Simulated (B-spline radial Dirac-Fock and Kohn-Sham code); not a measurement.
**Radiative decay of the L2 hole in At⁶⁺**

System: At⁶⁺, configuration [Xe] 4f14 5d10 6s1.

Input of the calculation (task.json; shells as n, l, electrons):

```json
{"items": [{
  "Z": 85,
  "q": 6,
  "cfg": [[1, 0, 2], [2, 0, 2], [2, 1, 6], [3, 0, 2], [3, 1, 6], [3, 2, 10], [4, 0, 2], [4, 1, 6], [4, 2, 10], [4, 3, 14], [5, 0, 2], [5, 1, 6], [5, 2, 10], [6, 0, 1]],
  "A": 210,
  "rrms": 5.5391,
  "do": ["binding", "quiet", "decay"],
  "holes": ["K", "L1", "L2", "L3", "M1", "M2", "M3", "M4", "M5", "N1", "N2", "N3", "N4", "N5", "N6", "N7"]
}]}
```

Launch: `python xray_run.py task.json out`

These are calculated numbers from a radial atomic solver; the model is one-electron (LDA, Dirac) transition rates at Dirac-Fock energies.

```csv
line,multipole,energy (eV),rate (s⁻¹),share (%)
Lη,E1,12457.8,8.96e+13,2.08
L2-M3,E2,13361.5,3.96e+12,0.0918
Lβ1,E1,13874.1,3.37e+15,78.0
Lγ5,E1,15732.3,2.37e+13,0.549
L2-N3,E2,16019.6,1.13e+12,0.0262
Lγ1,E1,16246.5,7.06e+14,16.4
L2-N6,E2,16572.1,3.46e+12,0.0802
L2-O1,E1,–,5.56e+12,0.129
Lγ6,E1,16739.8,1.13e+14,2.62
```

The listed lines hold 100.0 % of the radiative rate. A dash stands for an energy that rests on an unreliable hole state. The radiative width is 2.84 eV in the length form and 2.91 eV in the velocity form; the two differ because the transition energies are not eigenvalue differences of the potential that gave the orbitals.
